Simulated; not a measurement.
Two structures of CH9NOSi, singlet, reached by relaxing down either side of one saddle point (PBE0-D4/def2-TZVP). Energies are electronic, without zero-point energy. Computed with an electronic-structure code (basis: def2-TZVPP and def2-QZVPP); correlated methods freeze the cores. Extrapolation: Hartree–Fock as exp(−7.88 √X), correlation as X^−2.97. First:

```xyz
13
angstrom
Si -0.7438 0.2567 0.8879
N 0.2099 -1.2002 0.7474
H -2.0460 -0.0571 0.2407
H -1.0302 0.6358 2.3047
C 0.1562 1.6384 0.0326
H 0.5684 -1.2313 -1.1948
O 0.7756 -1.0382 -2.1270
H -0.2236 -2.0572 1.0619
H 1.1518 -1.1614 1.1138
H 1.1047 1.8555 0.5311
H -0.4419 2.5528 0.0452
H 0.3657 1.3626 -1.0035
H 0.1533 -1.5566 -2.6400
```

Second:

Si1  (-1.275, 0.522, -0.604)
N2  (1.483, -1.408, 1.162)
H3  (-2.050, 1.174, -1.701)
H4  (-2.243, 0.182, 0.478)
C5  (0.084, 1.605, 0.030)
H6  (0.938, -1.519, 0.313)
O7  (-0.568, -0.866, -1.188)
H8  (1.219, -2.153, 1.794)
H9  (2.455, -1.555, 0.919)
H10  (0.666, 1.058, 0.777)
H11  (-0.329, 2.506, 0.491)
H12  (0.751, 1.909, -0.780)
H13  (-1.131, -1.456, -1.690)
(Å)

**Question.** Which bonds change from the first to the second?

**Answer.** CH₇NSi ([CH3][SiH2][NH2]) + H₂O → CH₆OSi ([CH3][SiH2][OH]) + NH₃; bonds formed: Si1–O7, N2–H6; bonds broken: Si1–N2, H6–O7.

**Question.** Give the saddle point's structure and its height above each. (To be estimated.)

**Answer.** Computed: 1.240 eV above the first and 1.585 eV above the second (CCSD(T) at an estimated basis limit (MP2 extrapolated from triple and quadruple zeta, plus CCSD(T) − MP2 in triple zeta)).
```
13
angstrom
Si -0.6226 0.0707 0.2238
N 0.4671 -1.3844 0.7280
H -1.9283 -0.3023 -0.3920
H -1.1156 0.3302 1.6425
C 0.2234 1.6994 -0.1258
H 0.5957 -1.4637 -0.4628
O 0.2546 -0.7185 -1.4583
H -0.0317 -2.1223 1.2087
H 1.2813 -1.1347 1.2759
H 1.2263 1.6896 0.3150
H -0.3259 2.5169 0.3466
H 0.3350 1.8825 -1.1934
H -0.3592 -1.0636 -2.1084
```

T1 diagnostic: at most 0.011.

The step is the kind of ligand exchange by which a precursor binds to a hydroxyl group, or is hydrolysed, in atomic layer deposition of oxides.

Labels in which every atom is bracketed show which atoms are joined, not bond orders.

For scale, one of the runs: CCSD(T)/def2-TZVPP, 261 basis functions, launched by `dft run in.yaml --threads 4 --pin off --events-out ev --progress --plain --max-ram 9574MiB`. The run took 2.8 min on 4 CPU threads of an Arm Neoverse V1 (shared host), with 6.3 GiB of host memory at its peak.
